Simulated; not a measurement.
Level of theory: frozen-core CCSD(T)/cc-pVTZ // PBE0-D4/def2-TZVP.

Input:
```yaml
crystal:
  periodic: [false, false, false]
  atoms:
    - { symbol: C, position_ang: [-1.605745, -0.033116, 0.043723] }
    - { symbol: B, position_ang: [-0.111949, -0.195187, 0.446481] }
    - { symbol: C, position_ang: [1.047289, 0.228804, -0.496092] }
    - { symbol: O, position_ang: [2.379525, 0.037696, -0.061588] }
    - { symbol: H, position_ang: [-2.100665, -1.011761, 0.074288] }
    - { symbol: H, position_ang: [-2.132351, 0.567127, 0.795345] }
    - { symbol: H, position_ang: [-1.776448, 0.410606, -0.939481] }
    - { symbol: H, position_ang: [0.157714, -0.66541, 1.525247] }
    - { symbol: H, position_ang: [0.892706, 1.293427, -0.74709] }
    - { symbol: H, position_ang: [0.900179, -0.289731, -1.459679] }
    - { symbol: H, position_ang: [2.349744, -0.342451, 0.818846] }
basis:
  gaussian: { orbitals: cc-pVTZ }
correlation:
  method: ccsd_t
```

Output:

```
Functional definition: HF
1234 factors; integrals over basis functions are off by at most 1.0e-3 eV
mean field evaluation 1: about -4878.6005 eV, gradient 3.7e1 eV
mean field evaluation 2: about -4878.6005 eV, gradient 3.7e1 eV
mean field evaluation 4: about -4881.8667 eV, gradient 4.1e0 eV
mean field evaluation 8: about -4881.9184 eV, gradient 2.8e-4 eV
mean field evaluation 16: about -4881.9196 eV, gradient 2.4e-1 eV
mean field -4881.91837475 eV, -179.4071911888 hartree, gradient 1.8e-6 eV, S^2 0.000000; 0 other end points of the search recorded, 0 dependent functions left out
4 core orbitals not correlated
reference -4881.91837475 eV, -179.4071911888 hartree; 12, 12 occupied and 202, 202 virtual orbitals, 1234 factors
second order -18.92644229 eV of doubles, -0.00000000 eV of singles
cycle   1  -19.49820149 eV  change   -5.7e-1 eV  update   8.2e-2
cycle   2  -19.94354364 eV  change   -4.5e-1 eV  update   2.3e-2
cycle   3  -20.01763680 eV  change   -7.4e-2 eV  update   1.0e-2
cycle   4  -20.01165989 eV  change    6.0e-3 eV  update   2.4e-3
cycle   5  -20.01132654 eV  change    3.3e-4 eV  update   1.1e-3
cycle   6  -20.01147620 eV  change   -1.5e-4 eV  update   3.8e-4
cycle   7  -20.01127235 eV  change    2.0e-4 eV  update   2.1e-4
cycle   8  -20.01122476 eV  change    4.8e-5 eV  update   7.5e-5
cycle   9  -20.01124627 eV  change   -2.2e-5 eV  update   3.3e-5
cycle  10  -20.01124032 eV  change    5.9e-6 eV  update   1.3e-5
perturbative correction -0.72445778 eV, -0.0266233325 hartree
Total energy: -4902.65407285 eV, -180.1692140389 hartree
```

Cost: very roughly 2.4 core-minutes.
